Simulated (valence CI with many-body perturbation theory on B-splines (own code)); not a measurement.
# Pa²⁸⁺: magnetic and hyperfine properties of the levels

Computed by configuration interaction combined with many-body perturbation theory (CI+MBPT): three valence electrons over a frozen Dirac-Fock core [Kr] 4d10 4f14, radial functions for each j: 11 s, 11 p, 10 d, 8 f, 5 g, 2 h, with the one-electron correlation potential Σ1 (screened to all orders), the two-electron term Σ2, the three-electron term Σ3, Breit, model QED; selected single and double excitations, second order for the rest, scaled by the run's own slope (own B-spline code, finite nucleus).

The last digits are not significant, and no measured levels were compared; by estimate large intervals hold to a few tenths of a per cent, small ones and those within an open d or f shell to about a per cent. The list stops below the first excitations out of the core.

A/g_I is the dipole constant over the nuclear g factor μ/I (μ in nuclear magnetons, uniformly magnetised nucleus), B/Q the quadrupole constant per barn. Both hold the static response of the core; the bare values leave it out. Large factors of s and p1/2 electrons are usually good to 5 to 10 %; those of open d and f shells near neutrality can be off by tens of per cent, and small factors of p3/2, d and f electrons come from cancelling terms and can be off by a factor of two or in sign, in half-filled shells by more. B is blank for J = 1/2, where it vanishes, and for nearly pure S terms. Energies count from the lowest level.

Levels are named by their leading jj configuration (3d3/2^4 stands for four electrons in 3d with j = 3/2), which in mixed levels can hold well under half, so a name can repeat and another be missing. Letters in brackets count levels of one name in rising energy.

```
                     Level  E (cm⁻¹)      g  A/g_I (MHz)  A/g_I bare  B/Q (MHz/b)  B/Q bare
        (5s^2 5p1/2) J=1/2         0  0.662       397000      381000                       
        (5s 5p1/2^2) J=1/2    521760  2.168      1180000     1130000                       
        (5s^2 5p3/2) J=3/2    529770  1.332        29100       26600        64300     60800
(5s 5p1/2 5p3/2) J=3/2 [a]    988170  1.654       262000      249000        52600     49700
    (5s 5p1/2 5p3/2) J=5/2   1029100  1.358       334000      319000        44100     41700
(5s 5p1/2 5p3/2) J=3/2 [b]   1082800  0.992         1250         338        42100     39900
    (5s 5p1/2 5p3/2) J=1/2   1090200  1.247      -448000     -431000
```

(1) Take the isotope of mass number 231, with I = 3/2, μ = 1.99 μN and Q = -1.72 b. What is the hyperfine structure of (5s 5p1/2 5p3/2) J=3/2 [a]?

Results:

(1) From the table A = 347000 MHz, B = -90500 MHz. Shifts from the centre of gravity in MHz: F = 0: -1410000, F = 1: -977000, F = 2: -192000, F = 3: 758000.

Time and hardware: a run of the calculation behind this took 96 s of wall time on one thread of Arm Neoverse V2. The host was shared with other jobs, which can slow a run.
